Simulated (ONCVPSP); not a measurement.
# americium ONCV: all-electron and pseudo phase curves

americium (Am), optimised norm-conserving Vanderbilt (ONCV), made with ONCVPSP 4.0.1 (LDA (Perdew-Zunger), scalar-relativistic). Core [Xe] 4f14, reference 5d10 5f6.5 6s2 6p6 6d0.5 7s2. Waves: 6s+7s: rc 2.30 bohr, ncon 4, nbas 7, qcut 5.2 1/bohr, 2 projectors; 6p: rc 2.35 bohr, ncon 4, nbas 7, qcut 4.6 1/bohr, 2 projectors, debl 3.8 Ha; 5d+6d: rc 1.15 bohr, ncon 3, nbas 8, qcut 13.3 1/bohr, 2 projectors; 5f: rc 1.10 bohr, ncon 5, nbas 8, qcut 9.6 1/bohr, 2 projectors, debl 2.6 Ha. Local part: polynomial inside 0.80 bohr (lpopt 3, dvloc0 1 Ha). Core correction: none.

The phase is arctan(r·R′/R) of the radial function R(r), unwrapped; energies in Ha, scanned from -6 to 5 Ha. A pole is an energy at which the radial function vanishes at the test radius. The pseudo phase is shifted by a multiple of π to meet the all-electron one at the reference energy, and phase errors are pseudo minus all-electron; the curves can meet again beyond the range given. Levels narrower than the energy grid can be missing from the lists of poles.

```csv
channel,radius (bohr),reference energy (Ha),"poles, all-electron","poles, pseudo",unbroken range about the reference energy with phases within 0.05 rad,phase error 1 Ha above the reference energy (rad)
s,2.34,-0.16,"-1.76, 3.27","-1.76, 2.90, 4.44",below 3.1,-0.004
p,2.38,-0.89,"-0.46, 4.52","-0.46, 4.47",the whole range,-0.001
d,1.17,-0.07,-2.46,-2.46,the whole range,+0.000
f,1.11,-0.16,4.00,4.00,the whole range,+0.000
```

Note: ghosts flagged at negative energy: s at -430.1 eV, p at -162.8 eV; GHOST(+) flags only above 600 eV. A true bound ghost makes a file unfit for plane-wave use.

Phases in the d channel:

```json
{"E (Ha)": "-5.96", "all-electron": "0.187", "pseudo": "0.187"}
{"E (Ha)": "-5.68", "all-electron": "-0.146", "pseudo": "-0.146"}
{"E (Ha)": "-5.40", "all-electron": "-0.490", "pseudo": "-0.490"}
{"E (Ha)": "-5.12", "all-electron": "-0.778", "pseudo": "-0.778"}
{"E (Ha)": "-4.84", "all-electron": "-0.991", "pseudo": "-0.991"}
{"E (Ha)": "-4.56", "all-electron": "-1.143", "pseudo": "-1.143"}
{"E (Ha)": "-4.28", "all-electron": "-1.253", "pseudo": "-1.253"}
{"E (Ha)": "-4.00", "all-electron": "-1.335", "pseudo": "-1.335"}
{"E (Ha)": "-3.72", "all-electron": "-1.399", "pseudo": "-1.399"}
{"E (Ha)": "-3.44", "all-electron": "-1.449", "pseudo": "-1.449"}
{"E (Ha)": "-3.16", "all-electron": "-1.491", "pseudo": "-1.491"}
{"E (Ha)": "-2.88", "all-electron": "-1.526", "pseudo": "-1.526"}
{"E (Ha)": "-2.60", "all-electron": "-1.557", "pseudo": "-1.557"}
{"E (Ha)": "-2.32", "all-electron": "-1.584", "pseudo": "-1.584"}
{"E (Ha)": "-2.04", "all-electron": "-1.608", "pseudo": "-1.608"}
{"E (Ha)": "-1.76", "all-electron": "-1.630", "pseudo": "-1.630"}
{"E (Ha)": "-1.48", "all-electron": "-1.651", "pseudo": "-1.651"}
{"E (Ha)": "-1.20", "all-electron": "-1.671", "pseudo": "-1.671"}
{"E (Ha)": "-0.92", "all-electron": "-1.690", "pseudo": "-1.690"}
{"E (Ha)": "-0.64", "all-electron": "-1.708", "pseudo": "-1.708"}
{"E (Ha)": "-0.36", "all-electron": "-1.727", "pseudo": "-1.727"}
{"E (Ha)": "-0.08", "all-electron": "-1.746", "pseudo": "-1.746"}
{"E (Ha)": "0.20", "all-electron": "-1.765", "pseudo": "-1.765"}
{"E (Ha)": "0.48", "all-electron": "-1.784", "pseudo": "-1.784"}
{"E (Ha)": "0.76", "all-electron": "-1.805", "pseudo": "-1.805"}
{"E (Ha)": "1.04", "all-electron": "-1.827", "pseudo": "-1.827"}
{"E (Ha)": "1.32", "all-electron": "-1.851", "pseudo": "-1.851"}
{"E (Ha)": "1.60", "all-electron": "-1.876", "pseudo": "-1.876"}
{"E (Ha)": "1.88", "all-electron": "-1.905", "pseudo": "-1.905"}
{"E (Ha)": "2.16", "all-electron": "-1.936", "pseudo": "-1.936"}
{"E (Ha)": "2.44", "all-electron": "-1.972", "pseudo": "-1.972"}
{"E (Ha)": "2.72", "all-electron": "-2.013", "pseudo": "-2.013"}
{"E (Ha)": "3.00", "all-electron": "-2.061", "pseudo": "-2.061"}
{"E (Ha)": "3.28", "all-electron": "-2.117", "pseudo": "-2.118"}
{"E (Ha)": "3.56", "all-electron": "-2.184", "pseudo": "-2.185"}
{"E (Ha)": "3.84", "all-electron": "-2.266", "pseudo": "-2.267"}
{"E (Ha)": "4.12", "all-electron": "-2.366", "pseudo": "-2.368"}
{"E (Ha)": "4.40", "all-electron": "-2.489", "pseudo": "-2.493"}
{"E (Ha)": "4.68", "all-electron": "-2.641", "pseudo": "-2.646"}
{"E (Ha)": "4.96", "all-electron": "-2.822", "pseudo": "-2.830"}
```

The phases are scanned on a grid, which can step over a narrow ghost, so a range of agreement may be shorter than given.

Time and hardware: the ONCVPSP run behind this took 10 s (wall time) on one thread (processor not recorded).
